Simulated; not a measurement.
Total energies of `Cc1csc(-c2sc(-c3sc(-c4sccc4C)cc3C)cc2C)c1` from the program at PBE0-D4/def2-TZVP, gas phase (1 Eh = 27.2114 eV = 2625.5 kJ/mol). The reference geometry is relaxed at r2SCAN-D4/def2-SVP.

| state | geometry | energy (Eh) |
| --- | --- | --- |
| charge 0 singlet | reference | -2364.64989 |
| charge 1 doublet | reference | -2364.42150 |
| charge -1 doublet | reference | -2364.68199 |
| free C atom (triplet) | – | -37.80537 |
| free S atom (triplet) | – | -397.97371 |
| free H atom (doublet) | – | -0.50104 |

Single mean-field runs in def2-TZVP are fitted with def2-universal-jkfit.

Task: Work out the vertical ionisation energy to the doublet.

Result: E(charge 1 doublet) − E(charge 0 singlet) = -2364.42150 − (-2364.64989) = 0.22839 Eh = 6.21 eV. For comparison, −ε of the highest occupied level is 5.10 eV at this level, 1.11 eV less.

Task: Work out the vertical electron affinity, to the doublet.

Result: E(charge 0 singlet) − E(charge -1 doublet) = -2364.64989 − (-2364.68199) = 0.03210 Eh = 0.87 eV. The basis lacks diffuse functions, which makes affinities too small.

Task: Give the fundamental gap IE − EA, the Mulliken electronegativity (IE + EA)/2 and the hardness (IE − EA)/2.

Result: From the values in Eh: IE − EA = 0.22839 − 0.03210 = 0.19629 Eh = 5.34 eV; (IE + EA)/2 = 3.54 eV; (IE − EA)/2 = 2.67 eV. The HOMO–LUMO gap of the same run is 3.19 eV, 2.15 eV smaller than the fundamental gap.

Task: What is the binding energy per atom against free atoms?

Result: Atoms: 20 × (-37.80537) + 4 × (-397.97371) + 18 × (-0.50104) = -2357.02096 Eh. Binding: -2357.02096 − (-2364.64989) = 7.62893 Eh = 207.59 eV, or 4.94 eV for each of 42 atoms (no zero-point energy, no counterpoise term).

At PBE0-D4/def2-TZVP the highest occupied level of the charge -1 doublet lies above zero (up to 0.24 eV). By energy differences its removal costs 0.87 eV (vertical, to the charge 0 singlet, at PBE0-D4/def2-TZVP); self-interaction error and the lack of diffuse functions both raise the level.

Cost: 3 timed runs behind this (PBE0-D4/def2-TZVP single point; inputs of 42 atoms) needed 6.5 to 12 s of wall time each, on one NVIDIA H100 GPU, with 2 threads of AMD EPYC 7R13. Launch command: `dft run in.yaml --threads 2 --pin off --events-out ev --progress --plain --max-ram 20480MiB --backend cuda --devices 0, --max-vram 18GiB`. The hosts and some GPUs were shared with other jobs. The program was a development build.
